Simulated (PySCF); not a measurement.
CH8BN, neutral, multiplicity 1. Atoms are numbered in the order given.

```xyz
11

B     -0.7120    -0.0796     0.0000
H     -1.3848     0.0503     1.0192
H     -1.3848     0.0503    -1.0192
C      0.2655    -1.3629     0.0000
H     -0.3343    -2.2893     0.0000
H      0.9207    -1.4219     0.8913
H      0.9207    -1.4219    -0.8913
N      0.2581     1.2716     0.0000
H      0.8625     1.2905     0.8257
H     -0.3026     2.1261     0.0000
H      0.8625     1.2905    -0.8257
```
Charge 0, spin multiplicity 1.

Geometry: B3LYP-D3(BJ)/def2-SVP.

These are PySCF with HF/pcSseg-1 values and carry that method's errors.

GIAO shieldings, no solvent; atoms alike by connectivity are averaged. δ = σ(ref) − σ: ¹¹B against BF3 (σ = 102.7 ppm); ¹H against TMS (σ = 31.99 ppm); ¹³C against TMS (σ = 192.6 ppm); ¹⁵N against NH3 (σ = 267.3 ppm), references at their B3LYP-D3(BJ)/def2-TZVP geometries, non-relativistic.

```csv
nucleus,atoms,count,δ (ppm)
¹¹B,B1,1,-22.9
¹H,"H9, H10, H11",3,2.88
¹H,"H2, H3",2,2.54
¹H,"H5, H6, H7",3,0.30
¹³C,C4,1,7.5
¹⁵N,N8,1,43.7
```
